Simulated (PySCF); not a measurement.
**Basis-set dependence of population analyses: `O=C1OCC[SiH2]1`**

Species: C3H6O2Si.
Bonds: O1–C2 (double), C2–O3, O3–C4, C4–C5, C5–Si6, C2–Si6. Hydrogens: H7, H8 on C4; H9, H10 on C5; H11, H12 on Si6.

PBE0 throughout (PySCF), one geometry, spherical d and f functions. One conformer (not necessarily the lowest) at the PBE0-D3(BJ)/def2-SVP geometry, without solvent, vibrations or thermal averaging. Atoms taken as equivalent share a column and are averaged. The first 7 of 9 kinds of atom are listed.

Mulliken charges (e):

```csv
basis,functions,O1,C2,O3,C4,C5,Si6,H7/H8
STO-3G,40,-0.222,+0.082,-0.193,-0.053,-0.313,+0.567,+0.089
6-31G,70,-0.399,+0.284,-0.466,-0.088,-0.680,+0.663,+0.204
pcSseg-0,70,-0.467,+0.249,-0.617,-0.086,-1.046,+0.882,+0.265
6-31G*,100,-0.407,+0.393,-0.430,-0.101,-0.604,+0.426,+0.195
cc-pVDZ,118,-0.222,+0.123,-0.249,+0.110,-0.253,+0.280,+0.062
def2-SVP,118,-0.221,+0.074,-0.318,+0.168,-0.365,+0.431,+0.063
aug-cc-pVDZ,196,-0.557,+0.612,-0.562,+0.905,+0.349,-0.343,-0.287
"6-311+G(2d,p)",206,-0.427,+0.263,-0.290,-0.202,-0.437,+0.546,+0.153
def2-TZVP,228,-0.281,+0.171,-0.177,-0.049,-0.364,+0.168,+0.125
cc-pVTZ,268,-0.269,+0.134,-0.175,+0.013,-0.320,+0.238,+0.095
IGLO-III,279,-0.418,+0.227,-0.218,-0.074,-0.519,+0.734,+0.135
pcSseg-2,307,-0.361,+0.231,-0.320,+0.181,-0.341,+0.522,+0.057
```

IAO charges (e):

```tsv
basis	functions	O1	C2	O3	C4	C5	Si6	H7/H8
STO-3G	40	-0.230	+0.045	-0.189	-0.133	-0.521	+0.687	+0.136
6-31G	70	-0.373	+0.247	-0.314	-0.088	-0.548	+0.535	+0.162
pcSseg-0	70	-0.364	+0.238	-0.310	-0.080	-0.564	+0.534	+0.160
6-31G*	100	-0.407	+0.285	-0.333	-0.056	-0.560	+0.646	+0.148
cc-pVDZ	118	-0.400	+0.284	-0.331	-0.056	-0.557	+0.633	+0.147
def2-SVP	118	-0.399	+0.276	-0.330	-0.051	-0.557	+0.651	+0.145
aug-cc-pVDZ	196	-0.423	+0.296	-0.341	-0.059	-0.564	+0.641	+0.152
6-311+G(2d,p)	206	-0.424	+0.291	-0.342	-0.060	-0.574	+0.674	+0.153
def2-TZVP	228	-0.423	+0.292	-0.343	-0.057	-0.578	+0.681	+0.152
cc-pVTZ	268	-0.419	+0.293	-0.341	-0.058	-0.575	+0.665	+0.152
IGLO-III	279	-0.425	+0.290	-0.343	-0.059	-0.578	+0.682	+0.153
pcSseg-2	307	-0.424	+0.292	-0.343	-0.058	-0.577	+0.679	+0.152
```

Hirshfeld charges (e):

| basis | functions | O1 | C2 | O3 | C4 | C5 | Si6 | H7/H8 |
| --- | --- | --- | --- | --- | --- | --- | --- | --- |
| STO-3G | 40 | -0.184 | +0.070 | -0.120 | +0.061 | -0.103 | +0.347 | +0.018 |
| 6-31G | 70 | -0.247 | +0.105 | -0.132 | +0.030 | -0.150 | +0.304 | +0.051 |
| pcSseg-0 | 70 | -0.245 | +0.098 | -0.120 | +0.023 | -0.151 | +0.330 | +0.046 |
| 6-31G* | 100 | -0.254 | +0.108 | -0.115 | +0.028 | -0.151 | +0.309 | +0.048 |
| cc-pVDZ | 118 | -0.245 | +0.101 | -0.099 | +0.014 | -0.159 | +0.328 | +0.046 |
| def2-SVP | 118 | -0.254 | +0.107 | -0.106 | +0.015 | -0.161 | +0.337 | +0.047 |
| aug-cc-pVDZ | 196 | -0.261 | +0.106 | -0.115 | +0.004 | -0.173 | +0.346 | +0.053 |
| 6-311+G(2d,p) | 206 | -0.263 | +0.103 | -0.118 | +0.009 | -0.167 | +0.348 | +0.053 |
| def2-TZVP | 228 | -0.261 | +0.106 | -0.113 | +0.008 | -0.168 | +0.341 | +0.052 |
| cc-pVTZ | 268 | -0.259 | +0.107 | -0.108 | +0.007 | -0.167 | +0.337 | +0.051 |
| IGLO-III | 279 | -0.265 | +0.107 | -0.116 | +0.004 | -0.169 | +0.344 | +0.053 |
| pcSseg-2 | 307 | -0.263 | +0.107 | -0.114 | +0.004 | -0.172 | +0.347 | +0.054 |

Some averages cover members that differ in this geometry, most widely: H7/H8, Mulliken in aug-cc-pVDZ -0.301 to -0.274 e.

Q: Which scheme is steadiest as the basis changes?

A: Largest range over the bases for any column: Hirshfeld 0.08 e, IAO 0.25 e, Mulliken 1.39 e. Hirshfeld charges move least and Mulliken charges most, counted in e. Without the minimal STO-3G basis the ranges are Hirshfeld 0.04, IAO 0.15, Mulliken 1.39 e.

Q: How much do the charges still move between the two largest bases, IGLO-III and pcSseg-2?

A: At most, over all atoms: Mulliken 0.255 e, IAO 0.003 e, Hirshfeld 0.004 e.

Q: What do the same runs give for the total energy, the frontier levels and the dipole moment?

A: 
| basis | energy (Eh) | HOMO (eV) | LUMO (eV) | μ (D) |
| --- | --- | --- | --- | --- |
| STO-3G | -550.6488 | -3.69 | 3.71 | 3.25 |
| 6-31G | -557.2983 | -7.19 | -0.36 | 4.97 |
| pcSseg-0 | -556.4603 | -7.36 | -0.55 | 4.94 |
| 6-31G* | -557.4213 | -7.06 | -0.28 | 4.51 |
| cc-pVDZ | -557.4573 | -7.06 | -0.39 | 4.34 |
| def2-SVP | -557.1544 | -7.20 | -0.52 | 4.50 |
| aug-cc-pVDZ | -557.4798 | -7.35 | -0.75 | 4.68 |
| 6-311+G(2d,p) | -557.5358 | -7.39 | -0.79 | 4.74 |
| def2-TZVP | -557.5606 | -7.33 | -0.72 | 4.62 |
| cc-pVTZ | -557.5519 | -7.27 | -0.64 | 4.52 |
| IGLO-III | -557.5655 | -7.36 | -0.77 | 4.69 |
| pcSseg-2 | -557.5661 | -7.37 | -0.75 | 4.74 |

The dipole is fixed by the density alone, so its range of 1.72 D shows that the density itself changes with the basis, not only its division among atoms.

Cost: 12 timed runs behind this (inputs of 12 atoms) took 3.5 to 51 s of wall time each (median 18 s), on one thread of Arm Neoverse V1. Among them: PBE0/STO-3G NMR shielding, 3.5 s; PBE0/6-31G NMR shielding, 6.8 s; PBE0/def2-SVP NMR shielding, 11 s; PBE0/6-311+G(2d,p) NMR shielding, 25 s; PBE0/cc-pVTZ NMR shielding, 39 s; PBE0/pcSseg-2 NMR shielding, 51 s. The times give a sense of scale, and aren't a controlled comparison. The hosts were shared with other jobs.
